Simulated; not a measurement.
Reactions of CH6AlBO (`OC[BH][AlH2]`).

Isolated molecules relaxed with PBE0-D4/def2-TZVP; ΔE leaves out vibrations. CBS: MP2 limit from def2 TZ/QZ plus the TZ coupled-cluster correction, frozen cores. This one scheme is used for every species. Functionals use def2-TZVPP. For Se outer-core shells are correlated without core-valence functions, which leaves a few kJ/mol of doubt a bond. Scalar relativity is left out up to krypton. One conformer a species, not always the lowest. Close contacts that the SMILES don't draw, and that count in the energies: O···B 1.68 Å in `BCO`; Cl···B 2.18 Å in `[AlH2][BH]CCl`; Se···Al 2.75 Å in `[AlH2][BH]C[SeH]`.

```
                                                      reaction  ωB97X-V (kJ/mol)  PBE0-D4 (kJ/mol)
`OC[BH][AlH2]` + `FBO[SiH3]` → `OCB(F)O[SiH3]` + `[BH2][AlH2]`                -7                -2
                 `OC[BH][AlH2]` + HCl → `[AlH2][BH]Cl` + CH₃OH               -94               -94
         `OC[BH][AlH2]` + `CCCCl` → `C[CH]([AlH2])CCl` + `BCO`               -11               -10
   `OC[BH][AlH2]` + `[NH2][AlH2]` → `[AlH2][NH][AlH2]` + `BCO`              -129              -123
                `OC[BH][AlH2]` + `BBO` → `BB[O][AlH2]` + `BCO`              -169              -160
                  `OC[BH][AlH2]` + HCl → `[AlH2][BH]CCl` + H₂O               -32               -42
              `OC[BH][AlH2]` + H₂Se → `[AlH2][BH]C[SeH]` + H₂O               -68               -79
                   `OC[BH][AlH2]` + H₂ → `[BH2][AlH2]` + CH₃OH               -18               -13
              `OC[BH][AlH2]` + `C=N` → `N=CCO` + `[BH2][AlH2]`                -5                -4
                   `OC[BH][AlH2]` + HCl → `[AlH2][Cl]` + `BCO`              -200              -195
```

Problem. Give the CCSD(T)/CBS values in the same order. (An estimate is asked.)

Solution. Computed: -5, -97, -13, -132, -172, -44, -84, -18, -2, -202 kJ/mol.

Largest T1 diagnostic: 0.014, for `BB[O][AlH2]`.

Wall times of runs on species here (2 to 13 atoms): PBE0-D4/def2-TZVPP single point (22 runs), 0.05 to 5 s each on 2 to 4 threads; wB97X-V/def2-TZVPP single point (22 runs), 0.15 to 13 s each on 2 to 4 threads; CCSD(T)/def2-TZVPP single point (22 runs), 0.1 s to 7.6 min each on 2 to 4 threads, plus one NVIDIA H100 GPU for one of the runs; PBE0-D4/def2-TZVP vibrational analysis (19 runs), 0.15 s to 3.3 min each on 2 to 4 threads. They ran on various AMD EPYC, Arm Neoverse and Intel Xeon processors (where recorded). Some hosts and some GPUs were shared, so the times are rough. The program was a development build.
